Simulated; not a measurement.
Program: an electronic-structure code. Geometries: PBE0-D4/def2-TZVP. ΔE: electronic, gas phase. CBS: MP2 limit from def2 TZ/QZ plus the TZ coupled-cluster correction, frozen cores. DFT in def2-TZVPP. B3LYP here is the variant with VWN-RPA as its local correlation; programs differ in this. One conformer a species, not always the lowest.

Consider the substitution at a C–Si bond: `C[SiH](F)CS` + `CCN` → `CCNCS` + `C[SiH2]F`.

```json
{"level": "B3LYP-D4", "ΔE (eV)": "0.66"}
{"level": "HF/def2-TZVPP", "ΔE (eV)": "0.59"}
{"level": "MP2/def2-TZVPP", "ΔE (eV)": "0.67"}
{"level": "CCSD/def2-TZVPP", "ΔE (eV)": "0.65"}
{"level": "MP2/def2-QZVPP", "ΔE (eV)": "0.68"}
{"level": "SCS-MP2/def2-QZVPP", "ΔE (eV)": "0.64"}
{"level": "HF/CBS(def2)", "ΔE (eV)": "0.58"}
{"level": "CCSD/CBS(def2)", "ΔE (eV)": "0.68"}
```

Problem. What does CCSD(T)/CBS give? (An estimate is asked.)

Solution. Computed: +0.68 eV. The listed levels differ from it by -0.02, -0.09, -0.01, -0.03, 0.00, -0.04, -0.10, 0.00 eV.

Largest T1 diagnostic among the species: 0.011.

In def2-TZVPP, CCSD(T) changes the Hartree–Fock value by +0.06 eV (the triples alone add +0.00 eV) and MP2 changes it by +0.08 eV.

CCSD(T)/CBS has its own doubt, a few kJ/mol and more with outer-core shells, so smaller differences from it don't rank the levels.

Wall times of runs on species here (8 to 14 atoms): PBE0-D4/def2-TZVPP single point (4 runs), 1.2 to 4 s each on 2 to 4 threads; CCSD(T)/def2-TZVPP single point (4 runs), 1.9 s to 5.8 min each on 2 to 4 threads, plus one NVIDIA H100 GPU for one of the runs. They ran on AMD EPYC 7R13 or Arm Neoverse V1 (where recorded). Some hosts and some GPUs were shared, and the program was a development build.
